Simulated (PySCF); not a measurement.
# Magnetisability: SMILES Cl[SiH2]N(CC#C)[SiH3], C3H8ClNSi2

Cartesian coordinates in Å; atom numbers follow the order of the lines, from 1:
```xyz
15

C     2.5542   -0.3765    0.9524
C     1.8487   -0.2159   -0.0011
C     0.9291   -0.0101   -1.1032
N    -0.4565    0.0961   -0.6607
Si   -1.2893   -1.4251   -0.4395
Si   -0.8904    1.6212    0.0292
Cl   -2.8851    1.7905    0.0330
H     3.1991   -0.5206    1.7675
H     1.2143    0.9072   -1.6298
H     1.0206   -0.8477   -1.8022
H    -2.7079   -1.1281   -0.3225
H    -0.7826   -2.1250    0.7456
H    -0.9884   -2.1951   -1.6498
H    -0.3430    2.6509   -0.8531
H    -0.4272    1.7862    1.4068
```

Computed with GIAO KT3/pcSseg-1 magnetisability, rotational g tensor and spin-rotation constants, non-relativistic, gas phase in PySCF 2.14.0. Geometry: GFN2-xTB.

(1) What are the magnetisability and the molar susceptibility?

(2) Split it along the inertial axes a, b, c into diamagnetic and paramagnetic parts about the centre of mass, with the quadrupole moment.

(3) And the rotational g tensor?

Answers

(1) Isotropic -1421 × 10⁻³⁰ J/T², or -85.6 × 10⁻⁶ cm³/mol; principal values -1480, -1414, -1369 × 10⁻³⁰ J/T², anisotropy 97 × 10⁻³⁰ J/T² (root of half the summed squared differences of the principal values). The susceptibility is in cgs units.

(2) 
| axis | χ (10⁻⁶ cm³/mol) | diamagnetic (10⁻⁶ cm³/mol) | paramagnetic (10⁻⁶ cm³/mol) | summed x² of all electrons (Å²) | quadrupole Θ (D Å) |
| --- | --- | --- | --- | --- | --- |
| a | -84.6 | -660.2 | 575.6 | 280.6 | -3.58 |
| b | -85.6 | -1360.0 | 1274.4 | 115.7 | +1.78 |
| c | -86.5 | -1681.4 | 1594.9 | 39.9 | +1.80 |

Anisotropies 2χaa − χbb − χcc = +2.8 and 2χbb − χaa − χcc = -0.1 × 10⁻⁶ cm³/mol. Θ is traceless in Buckingham's convention.

(3) 
| axis | rotational constant (GHz) | g | nuclear part | electronic part |
| --- | --- | --- | --- | --- |
| a | 2.3105 | -0.0292 | 0.5956 | -0.6248 |
| b | 0.9116 | -0.0125 | 0.5333 | -0.5458 |
| c | 0.7290 | -0.0097 | 0.5365 | -0.5462 |

Asymmetric top; isotopes 12C, 35Cl, 1H, 14N, 28Si; no vibrational averaging.

Cost: the PySCF run behind this (15 atoms in its input) took 60 s of wall time on one thread of Arm Neoverse N1, with a peak memory of 0.68 GiB. The host was shared with other jobs.
